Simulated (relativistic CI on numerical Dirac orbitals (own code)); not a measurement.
**Charge states of francium**

Calculated at this level of theory: Dirac-Coulomb-Breit CI, separate exchange-only KLI orbitals for each configuration, QED by a radiative potential, valence Slater integrals scaled by 0.9 (own radial code, finite nucleus).

Each species is treated in one configuration, given outside its closed core. Radial values are for the open shell of highest l, unscaled and averaged over j; ζ includes the Breit term. Labels give the leading LS character, summed over repeated terms.

| Ion | Configuration | Its lowest level | LS weight (%) | F² (cm⁻¹) | F⁴ (cm⁻¹) | ⟨r⟩ (bohr) | ⟨r²⟩ (bohr²) | g_J | g√(J(J+1)) |
| --- | --- | --- | --- | --- | --- | --- | --- | --- | --- |
| Fr48+ | 4d3 | J = 3/2 (mixed) | 42 | 300600 | 204900 | 0.332 | 0.1261 | 0.739 | 1.43 |
| Fr49+ | 4d2 | 3F_2 | 72 | 302300 | 206100 | 0.33 | 0.1246 | 0.770 | 1.89 |
| Fr50+ | 4d | 2D_3/2 | 100 |  |  | 0.328 | 0.1231 | 0.792 | 1.53 |
| Fr51+ | 3d10.4s2.4p6 | 1S_0 | 100 |  |  |  |  |  | 0.00 |
| Fr52+ | 3d10.4s2.4p5 | 2P°_3/2 | 100 |  |  | 0.3265 | 0.121 | 1.326 | 2.57 |
| Fr53+ | 3d10.4s2.4p4 | 3P_2 | 68 | 310400 |  | 0.325 | 0.1199 | 1.334 | 3.27 |
| Fr54+ | 3d10.4s2.4p3 | J = 3/2 (mixed) | 48 | 311600 |  | 0.3235 | 0.1188 | 1.343 | 2.60 |
| Fr55+ | 3d10.4s2.4p2 | 3P_0 | 69 | 312800 |  | 0.322 | 0.1178 |  | 0.00 |
| Fr56+ | 3d10.4s2.4p | 2P°_1/2 | 100 |  |  | 0.3206 | 0.1167 | 0.655 | 0.57 |
| Fr57+ | 3d10.4s2 | 1S_0 | 100 |  |  |  |  |  | 0.00 |
| Fr58+ | 3d10.4s | 2S_1/2 | 100 |  |  | 0.3084 | 0.1073 | 1.991 | 1.72 |
| Fr59+ | 3d10 | 1S_0 | 100 |  |  |  |  |  | 0.00 |
| Fr60+ | 3d9 | 2D_5/2 | 100 |  |  | 0.1424 | 0.02354 | 1.184 | 3.50 |
| Fr61+ | 3d8 | 3F_4 | 84 | 720700 | 465200 | 0.1415 | 0.02322 | 1.194 | 5.34 |
| Fr62+ | 3d7 | 4F_9/2 | 54 | 725900 | 468800 | 0.1406 | 0.02291 | 1.200 | 5.97 |
| Fr63+ | 3d6 | J = 4 (mixed) | 42 | 731200 | 472300 | 0.1397 | 0.02261 | 1.208 | 5.40 |
| Fr64+ | 3d5 | J = 5/2 (mixed) | 28 | 736400 | 475900 | 0.1388 | 0.02232 | 1.223 | 3.62 |
| Fr65+ | 3d4 | 3P_0 | 62 | 741600 | 479400 | 0.138 | 0.02203 |  | 0.00 |
| Fr66+ | 3d3 | J = 3/2 (mixed) | 43 | 746800 | 483000 | 0.1371 | 0.02175 | 0.746 | 1.44 |
| Fr67+ | 3d2 | 3F_2 | 71 | 752000 | 486500 | 0.1363 | 0.02147 | 0.766 | 1.88 |
| Fr68+ | 3d | 2D_3/2 | 100 |  |  | 0.1355 | 0.0212 | 0.781 | 1.51 |
| Fr69+ | 3s2.3p6 | 1S_0 | 100 |  |  |  |  |  | 0.00 |
| Fr70+ | 3s2.3p5 | 2P°_3/2 | 100 |  |  | 0.1496 | 0.02603 | 1.314 | 2.55 |
| Fr71+ | 3s2.3p4 | ? | ? | ? | ? | ? | ? | ? | ? |

(1) Fill in the row of Fr71+.

## Answers

(1) Its lowest level 3P_2; LS weight (%) 68; F² (cm⁻¹) 648100; ⟨r⟩ (bohr) 0.1489; ⟨r²⟩ (bohr²) 0.02582; g_J 1.319; g√(J(J+1)) 3.23.

Cost: 24 timed runs behind this needed 0.04 to 0.08 s of wall time each (median 0.06 s), on one thread (processor not recorded).
